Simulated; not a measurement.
Reactions of Cl2FHOSi, SMILES `O[Si](F)(Cl)Cl`.

Calculated with an electronic-structure code (gas phase, PBE0-D4/def2-TZVP geometries, no zero-point term in ΔE). CBS: MP2 limit from def2 TZ/QZ plus the TZ coupled-cluster correction, frozen cores. This one scheme is used for every species. DFT in def2-TZVPP. def2 core potentials past Kr. For Br, Ge, I, Sn outer-core shells are correlated without core-valence functions, which leaves a few kJ/mol of doubt a bond. Scalar relativity is left out up to krypton. Each species was taken in one conformer, which may not be the lowest.

| reaction | CCSD(T)/CBS(def2) (kJ/mol) |
| --- | --- |
| `O[Si](F)(Cl)Cl` + `FCO[SiH3]` → `O[Si](Cl)(Cl)O[SiH3]` + `FCF` | ? |
| `O[Si](F)(Cl)Cl` + `SC[CH2][SnH3]` → `O[Si](F)(Cl)CS` + `Cl[CH2][SnH3]` | 118 |
| `O[Si](F)(Cl)Cl` + `S[SiH2]Cl` → `F[Si](Cl)(Cl)S[SiH2]Cl` + H₂O | ? |
| `O[Si](F)(Cl)Cl` + `OC(O)(O)I` → `F[Si](Cl)(Cl)I` + `OC(O)(O)O` | 9 |
| `O[Si](F)(Cl)Cl` + `O[SiH2][SiH2]O[SiH3]` → `O[SiH2][Si](O)(Cl)Cl` + `F[SiH2]O[SiH3]` | -20 |
| `O[Si](F)(Cl)Cl` + `[Cl][GeH2][SiH2]Br` → `O[Si](F)(Cl)Br` + `Cl[SiH2][GeH2][Cl]` | 8 |

Problem. Fill in the missing values. (Best estimate.)

Solution. Computed: `O[Si](F)(Cl)Cl` + `FCO[SiH3]` → `O[Si](Cl)(Cl)O[SiH3]` + `FCF`: +15.0 kJ/mol; `O[Si](F)(Cl)Cl` + `S[SiH2]Cl` → `F[Si](Cl)(Cl)S[SiH2]Cl` + H₂O: +44.9 kJ/mol.

Largest T1 diagnostic: 0.012, for `O[SiH2][SiH2]O[SiH3]`.

Wall-clock times of runs on species here (3 to 13 atoms): PBE0-D4/def2-TZVPP single point (19 runs), 0.2 to 9 s each on 2 to 4 threads, plus one NVIDIA H100 GPU for 3 of the runs; PBE0-D4/def2-TZVP vibrational analysis (14 runs), 0.8 s to 4 min each on 2 to 4 threads. They ran on various AMD EPYC, Arm Neoverse and Intel Xeon processors (where recorded). Some hosts and some GPUs were shared, so the times are rough. The program was a development build.
